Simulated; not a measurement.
All-electron atom: Pa3+ in [Rn] 5f2 (the NIST ground configuration). Method: scalar-relativistic Kohn-Sham, PBE, spin-polarised, spherical densities, finite nucleus; open shells are filled with parallel spins first (spin-orbit coupling, left out, can overturn this in heavy ions); Fermi nuclear charge, rms radius 5.6995 fm; computed with a radial shooting solver on a logarithmic mesh with Libxc functionals.

Unscreened Slater integrals over Kohn-Sham orbitals (eV). They are taken over the spin-up orbitals.

\begin{tabular}{lr}
integral & value \\ \hline
F0(5f,5f) & 16.761 \\
F2(5f,5f) & 8.2549 \\
F4(5f,5f) & 5.3342 \\
F6(5f,5f) & 3.8924 \\
F0(5f,6p) & 14.584 \\
F2(5f,6p) & 6.8944 \\
G2(5f,6p) & 5.1088 \\
G4(5f,6p) & 3.6981 \\
F0(5f,6s) & 16.401 \\
G3(5f,6s) & 5.6226 \\
F0(5f,5d) & 20.197 \\
F2(5f,5d) & 9.1410 \\
F4(5f,5d) & 5.7507 \\
G1(5f,5d) & 10.480 \\
G3(5f,5d) & 6.4330 \\
G5(5f,5d) & 4.5728 \\
F0(6p,6p) & 13.456 \\
F2(6p,6p) & 7.3983 \\
F0(6p,6s) & 14.606 \\
G1(6p,6s) & 9.1953 \\
F0(6p,5d) & 16.354 \\
F2(6p,5d) & 5.5222 \\
G1(6p,5d) & 1.6812 \\
G3(6p,5d) & 1.5952 \\
F0(6s,6s) & 16.285 \\
F0(6s,5d) & 19.138 \\
G2(6s,5d) & 3.3895 \\
F0(5d,5d) & 26.957 \\
F2(5d,5d) & 14.300 \\
F4(5d,5d) & 9.7298 \\
\end{tabular}

Derived for the open shells (J is the average intra-shell exchange parameter used in DFT+U). 5f: F4/F2 = 0.646, F6/F2 = 0.472, J = (286 F2 + 195 F4 + 250 F6)/6435 = 0.6797 eV.

Timing: the run behind this took 0.36 s of wall time on one thread (processor not recorded).
